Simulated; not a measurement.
A set of 12 reactions (substitution), with CCSD(T)/CBS values in kJ/mol:

| reaction | ΔE |
| --- | --- |
| `C=C(C)CO` + `NCN` → `NCNCO` + `C=CC` | 10.0 |
| `CC(F)Cl` + HI → `CC(Cl)I` + H–F | -25.5 |
| `FC(Cl)C(F)(F)F` + `[OH][SnH3]` → `FC(F)(F)[O][SnH3]` + `FCCl` | -40.0 |
| `BrC(Br)I` + HBr → `BrC(Br)Br` + HI | 14.3 |
| `[CH3][GaH][SiH3]` + `O[SiH2]B(O)F` → `CO[SiH2]B(O)F` + `[SiH3][GaH2]` | 84.4 |
| `CCC(CC)CC` + `[OH][SnH2][SeH]` → `C[O][SnH2][SeH]` + `CCC(C)CC` | 55.9 |
| `C=C[Si](O)(O)C=C` + `BNC` → `BN(C)C=C` + `C=C[SiH](O)O` | 35.3 |
| `C#[C][AlH][CH2]C` + `BO` → `BOCC` + `C#[C][AlH2]` | 65.7 |
| `CB([SiH3])Cl` + `[SH][GeH2][Cl]` → `C[S][GeH2][Cl]` + `[SiH3]BCl` | 62.9 |
| `O[SiH2]C[AsH2]` + CH₃NH₂ → `CNC[AsH2]` + `O[SiH3]` | 81.1 |
| `[AlH2][CH2][SiH3]` + H–F → `F[CH2][AlH2]` + SiH₄ | 134.9 |
| `CC[Te]C` + `O[SiH3]` → `CO[SiH3]` + `CC[TeH]` | 67.6 |

Program: an electronic-structure code. Geometries: PBE0-D4/def2-TZVP. ΔE: electronic, gas phase. CCSD(T)/CBS is the MP2 limit (def2-TZVPP, def2-QZVPP) plus CCSD(T) − MP2 in def2-TZVPP, frozen cores. This one scheme is used for every species. Functionals use def2-TZVPP. Elements past krypton have def2 core potentials. For As, Br, Ga, Ge, I, Se, Sn, Te outer-core shells are correlated without core-valence functions, which leaves a few kJ/mol of doubt a bond. Scalar relativity is left out up to krypton. One conformer a species, not always the lowest.

(1) Give the mean, mean absolute and largest difference (level minus CCSD(T)/CBS, kJ/mol) for: r2SCAN-D4, PBE0-D4, ωB97M-V, B2PLYP, PBE, PBE0, HF/def2-TZVPP, MP2/def2-TZVPP, SCS-MP2/def2-TZVPP, CCSD(T)/def2-TZVPP, HF/def2-QZVPP, SCS-MP2/def2-QZVPP, HF/CBS(def2), MP2/CBS(def2). (An estimate is asked.)

The largest T1 diagnostic in the set is 0.014, for `BO` (customary mark 0.02).

CCSD(T)/CBS is a level of theory with its own doubt, and the functionals carry their triple-zeta basis error, so these figures describe this set and don't rank the functionals.

Answers

(1) Computed: 
```csv
level,mean,mean absolute,largest
r2SCAN-D4,-1.7,6.6,23.9
PBE0-D4,-1.8,5.2,16.5
ωB97M-V,-1.7,6.4,22.8
B2PLYP,-3.5,6.8,18.8
PBE,-3.3,7.5,22.1
PBE0,-2.2,6.6,22.5
HF/def2-TZVPP,-8.6,16.2,44.8
MP2/def2-TZVPP,1.2,3.4,9.7
SCS-MP2/def2-TZVPP,-2.3,3.0,-5.1
CCSD(T)/def2-TZVPP,-1.7,3.9,11.5
HF/def2-QZVPP,-8.7,16.0,44.0
SCS-MP2/def2-QZVPP,-1.3,1.4,-3.0
HF/CBS(def2),-8.7,16.0,43.9
MP2/CBS(def2),3.0,6.4,-18.2
```

Wall-clock times of runs on species here (2 to 23 atoms): PBE0-D4/def2-TZVPP single point (45 runs), 0.15 to 10 s each on 2 to 4 threads, plus one NVIDIA H100 GPU for 3 of the runs; wB97M-V/def2-TZVPP single point (45 runs), 0.55 to 27 s each on 2 to 4 threads, plus one NVIDIA H100 GPU for 3 of the runs; MP2/def2-QZVPP single point (37 runs), 4.2 to 53 s each on 2 to 4 threads, plus one NVIDIA H100 GPU for 4 of the runs; PBE0-D4/def2-TZVP vibrational analysis (36 runs), 1.2 s to 7.9 min each on 2 to 4 threads. They ran on various AMD EPYC, Arm Neoverse and Intel Xeon processors (where recorded). Some hosts and some GPUs were shared with other jobs. The program was a development build.
